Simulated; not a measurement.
Reactions of H$_{7}$NOSiSn (`N[SiH](O)[SnH3]`).

Gas-phase electronic energies from the program, PBE0-D4/def2-TZVP geometries. CCSD(T)/CBS adds triple-zeta CCSD(T) − MP2 to the extrapolated MP2 energy (def2 sets, frozen cores). This one scheme is used for every species, atoms too. DFT in def2-TZVPP. Open shells (•) are unrestricted, without spin–orbit coupling. Spin–orbit coupling would lower the free atoms: a little for O, Si; strongly for Sn. def2 core potentials past Kr. For Sn outer-core shells are correlated without core-valence functions, so the limit isn't a true one: a few kJ/mol of doubt a bond, and 10 to 20 or more in all where bonds break to atoms. One conformer a species, not always the lowest.

```csv
reaction,CCSD(T)/CBS(def2) (kJ/mol)
`N[SiH](O)[SnH3]` → 7 H• + N• + O• + Si• + Sn•,3424
`N[SiH](O)[SnH3]` → `[OH][SnH2][NH][SiH3]`,83
`N[SiH](O)[SnH3]` + H₂S → `N[SiH](O)S` + `[SnH4]`,?
`N[SiH](O)[SnH3]` + CH₄ → `C[SiH](O)[SnH3]` + NH₃,63
`N[SiH](O)[SnH3]` + CH₃OH → `CO[SiH](N)O` + `[SnH4]`,?
`N[SiH](O)[SnH3]` → `[OH][SnH3]` + `N[SiH]`,263
`N[SiH](O)[SnH3]` + H₂ → `N[SiH2][SnH3]` + H₂O,81
`N[SiH](O)[SnH3]` → `N[Si]O` + `[SnH4]`,?
`N[SiH](O)[SnH3]` + `N[SiH2]S` → `N[SiH2]S[SiH](N)O` + `[SnH4]`,-76
`N[SiH](O)[SnH3]` → `N[SiH2][O][SnH3]`,-24
```

(1) Fill in the missing values. (Best estimate.)

Largest T1 diagnostic: 0.015, for `N[SiH]`.

Results:

(1) Computed: `N[SiH](O)[SnH3]` + H₂S → `N[SiH](O)S` + `[SnH4]`: -50.9 kJ/mol; `N[SiH](O)[SnH3]` + CH₃OH → `CO[SiH](N)O` + `[SnH4]`: -101.1 kJ/mol; `N[SiH](O)[SnH3]` → `N[Si]O` + `[SnH4]`: +149.4 kJ/mol.

Wall times of runs on species here (2 to 14 atoms): PBE0-D4/def2-TZVPP single point (19 runs), 0.05 to 15 s each on 2 to 4 threads, plus one NVIDIA H100 GPU for one of the runs; PBE0-D4/def2-TZVP vibrational analysis (14 runs), 0.15 s to 3.2 min each on 2 to 4 threads. They ran on various AMD EPYC and Arm Neoverse processors (where recorded). Some hosts and some GPUs were shared, so the times are rough. The program was a development build.
